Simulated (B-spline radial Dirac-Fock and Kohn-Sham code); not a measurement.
## Photoemission from Th⁴⁺ at 6690 eV, detector at θ = 45°, φ = 0°

System: Th⁴⁺, [Xe] 4f14 5d10 6s2 6p6. Calculated with an atomic code on a B-spline grid, using Dirac-Hartree-Slater photoionisation with a Latter tail; cross sections with all multipoles, angular parameters from the dipole term and its interference with E2. Thresholds are orbital energies of the model. For linearly polarised light dσ/dΩ = σ/(4π) [1 + β P₂(cos θ) + (δ + γ cos²θ) sin θ cos φ], with θ from the polarisation vector and φ the angle between the beam and the projection of the electron momentum on the plane normal to the polarisation. The dipole factor is 1 + βP₂ and the non-dipole term is the rest of the bracket. Open shells are filled statistically over j.

| subshell | threshold (eV) | σ (kb) | β | γ | δ | dipole factor | non-dipole term | dσ/dΩ (kb/sr) |
| --- | --- | --- | --- | --- | --- | --- | --- | --- |
| 3s | 5194.0 | 9.45 | 1.80 | 1.03 | -0.002 | 1.449 | +0.362 | 1.36 |
| 3p1/2 | 4868.1 | 14.3 | 1.44 | 0.26 | 0.020 | 1.361 | +0.106 | 1.67 |
| 3p3/2 | 4071.5 | 31.3 | 1.53 | -0.05 | 0.015 | 1.383 | -0.007 | 3.43 |
| 3d3/2 | 3537.7 | 33.2 | 1.24 | 0.19 | 0.095 | 1.310 | +0.134 | 3.82 |
| 3d5/2 | 3373.4 | 43.7 | 1.23 | 0.33 | 0.089 | 1.309 | +0.179 | 5.17 |
| 4s | 1346.3 | 3.14 | 1.84 | 0.15 | -0.005 | 1.460 | +0.049 | 0.376 |
| 4p1/2 | 1198.1 | 4.09 | 1.68 | 0.01 | -0.010 | 1.421 | -0.004 | 0.461 |
| 4p3/2 | 991.4 | 8.03 | 1.74 | 0.00 | 0.015 | 1.434 | +0.010 | 0.923 |
| 4d3/2 | 750.1 | 6.45 | 1.41 | 0.60 | 0.082 | 1.352 | +0.271 | 0.834 |
| 4d5/2 | 711.5 | 8.47 | 1.31 | 0.69 | 0.083 | 1.326 | +0.301 | 1.10 |
| 4f5/2 | 393.5 | 1.66 | 0.94 | 1.21 | 0.266 | 1.234 | +0.616 | 0.245 |
| 4f7/2 | 383.5 | 2.03 | 0.90 | 1.22 | 0.273 | 1.225 | +0.626 | 0.299 |
| 5s | 330.0 | 0.834 | 1.85 | 0.05 | -0.005 | 1.461 | +0.014 | 0.0979 |
| 5p1/2 | 272.6 | 0.987 | 1.71 | 0.03 | -0.010 | 1.427 | +0.003 | 0.112 |
| 5p3/2 | 224.3 | 1.87 | 1.77 | 0.04 | 0.015 | 1.441 | +0.025 | 0.218 |
| 5d3/2 | 139.0 | 1.19 | 1.43 | 0.67 | 0.078 | 1.357 | +0.292 | 0.156 |
| 5d5/2 | 131.8 | 1.55 | 1.31 | 0.74 | 0.081 | 1.327 | +0.320 | 0.203 |
| 6s | 84.55 | 0.182 | 1.85 | 0.03 | -0.005 | 1.462 | +0.007 | 0.0213 |
| 6p1/2 | 67.08 | 0.191 | 1.71 | 0.04 | -0.010 | 1.428 | +0.005 | 0.0217 |
| 6p3/2 | 57.92 | 0.351 | 1.77 | 0.05 | 0.015 | 1.443 | +0.028 | 0.0411 |
